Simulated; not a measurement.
Results at the PBE0-D4/def2-TZVP geometry: size of the dipole moment (PBE/def2-TZVPP) 1.47 D; HOMO–LUMO gap (PBE0/def2-TZVPP) 8.29 eV; size of the dipole moment (B3LYP/def2-TZVPP) 1.55 D.

Each molecule was computed in one conformer, which needn't be the lowest.

Problem. Which molecule gave them?
A. `O=[C](S)[GaH2]`
B. `[F][AlH][SiH2][SiH2][AlH2]`
C. `[CH3][GeH2][CH2]Cl`
D. `FCC1=CS1`

Solution. C. The others give `O=[C](S)[GaH2]`: 2.61, 4.21, 2.85; `[F][AlH][SiH2][SiH2][AlH2]`: 3.19, 4.57, 3.29; `FCC1=CS1`: 3.06, 4.73, 3.17.

B3LYP here is the variant with VWN-RPA as its local correlation; programs differ in this.

Wall-clock times of runs on species here: PBE0-D4/def2-TZVP vibrational analysis (3 runs), 40 s to 3.9 min each. They ran on 2 to 4 threads of Arm Neoverse V1 or Arm Neoverse V2 (where recorded). Some shared hosts; development build.
